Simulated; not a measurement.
Gas-phase electronic energies from the program, PBE0-D4/def2-TZVP geometries. CCSD(T)/CBS adds triple-zeta CCSD(T) − MP2 to the extrapolated MP2 energy (def2 sets, frozen cores). Functionals use def2-TZVPP. For Ga outer-core shells are correlated without core-valence functions, which leaves a few kJ/mol of doubt a bond. Scalar relativity is left out up to krypton. Each species was taken in one conformer, which may not be the lowest. Close contacts that the SMILES don't draw, and that count in the energies: Ga···Cl 2.78 Å in `Cl[SiH2][CH2][GaH2]`.

Reaction (redistribution): `O[B](Cl)[GaH2]` + `FCC[SiH2]Cl` → `OB(Cl)CF` + `Cl[SiH2][CH2][GaH2]`

Is it downhill or uphill in electronic energy at CCSD(T)/CBS, and by how much? (Best estimate.)

The program gave: Downhill: ΔE = -47.0 kJ/mol.

What do these levels give: PBE-D4, r2SCAN-D4, ωB97X-V, ωB97M-V, PBE, r2SCAN, PBE0, SCS-MP2/def2-TZVPP, CCSD/def2-TZVPP, CCSD(T)/def2-TZVPP, MP2/def2-QZVPP, HF/CBS(def2)? (Estimate.)

The calculation gave: PBE-D4 -42.9, r2SCAN-D4 -50.1, ωB97X-V -43.5, ωB97M-V -49.1, PBE -40.1, r2SCAN -49.6, PBE0 -43.3, SCS-MP2/def2-TZVPP -47.5, CCSD/def2-TZVPP -45.3, CCSD(T)/def2-TZVPP -47.1, MP2/def2-QZVPP -53.1, HF/CBS(def2) -34.8 kJ/mol.

Largest T1 diagnostic among the species: 0.014.

In def2-TZVPP, CCSD(T) changes the Hartree–Fock value by −12.3 kJ/mol (the triples alone add −1.9 kJ/mol) and MP2 changes it by −18.4 kJ/mol. The D4 term adds −4.7 kJ/mol with B3LYP and −2.3 kJ/mol with PBE0; it sums over pairs of atoms, weighted by their polarisabilities, and B3LYP, whose exchange is more repulsive, gets the larger term.

B3LYP here is the variant with VWN-RPA as its local correlation; programs differ in this.

Wall times of runs on species here (7 to 11 atoms): PBE-D4/def2-TZVPP single point (4 runs), 1.3 to 4.4 s each; B97M-V/def2-TZVPP single point (2 runs), 2.8 to 10 s each; MP2/def2-QZVPP single point (4 runs), 8.5 to 38 s each; CCSD(T)/def2-TZVPP single point (4 runs), 17 s to 4.9 min each. They ran on 2 to 4 threads of Arm Neoverse N1 or Arm Neoverse V2 (where recorded). Some hosts were shared with other jobs. The program was a development build.
